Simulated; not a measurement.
Si, configuration [Ne] 3s2 3p1 4p1 (not the ground configuration).

All-electron calculation, non-relativistic Kohn-Sham, AM05, spin-polarised, spherical densities, point nucleus; open shells are filled with parallel spins first. Program: a radial shooting solver on a logarithmic mesh with Libxc functionals.

Energy parts (hartree):
| part | energy |
|---|---|
| total | -288.11747 |
| kinetic | 287.49519 |
| electron-nucleus | -685.08330 |
| Hartree | 128.98611 |
| exchange-correlation | -19.51547 |

Orbitals (lengths in bohr, moments of r in powers of bohr; <r^-3> diverges for s and p1/2; r(90%) holds 90 % of the orbital's charge):
| orbital | occ. | eigenvalue (hartree) | <1/r> | r(90%) | <r^-3> |
|---|---|---|---|---|---|
| 1s up | 1 | -65.42767 | 13.54 | 0.200 | - |
| 1s down | 1 | -65.42378 | 13.54 | 0.200 | - |
| 2s up | 1 | -5.29321 | 2.562 | 0.900 | - |
| 2s down | 1 | -5.28940 | 2.562 | 0.900 | - |
| 2p up | 3 | -3.72125 | 2.456 | 0.905 | 47.81 |
| 2p down | 3 | -3.71579 | 2.456 | 0.904 | 47.80 |
| 3s up | 1 | -0.57997 | 0.6551 | 3.11 | - |
| 3s down | 1 | -0.53818 | 0.6544 | 3.14 | - |
| 3p up | 1 | -0.31277 | 0.5429 | 3.79 | 3.067 |
| 3p down | 0 | -0.27400 | 0.5333 | 3.93 | 2.972 |
| 3d up | 0 | -0.03796 | 0.2061 | 10.8 | 0.03144 |
| 4s up | 0 | -0.08181 | 0.1850 | 10.0 | - |
| 4p up | 1 | -0.04810 | 0.1462 | 12.2 | 0.2198 |

The highest occupied level is 4p up at -1.309 eV. The configuration is held as typed, so some empty levels lie below it. The electron density at the nucleus is 1758 e/bohr^3. Summed over all electrons, <r^2> = 100.6 bohr^2, which gives a Langevin (diamagnetic) susceptibility term of -79.7 x 10^-6 cm^3/mol. The spin density at the nucleus is -0.06070 e/bohr^3 (1s -0.06470, 2s 0.02492, 3s -0.02092), a Fermi contact field of -3.18 T. Virial ratio -V/T = 2.00216.

Run time: the calculation behind this took 0.2 s (wall time) on one thread (processor not recorded).
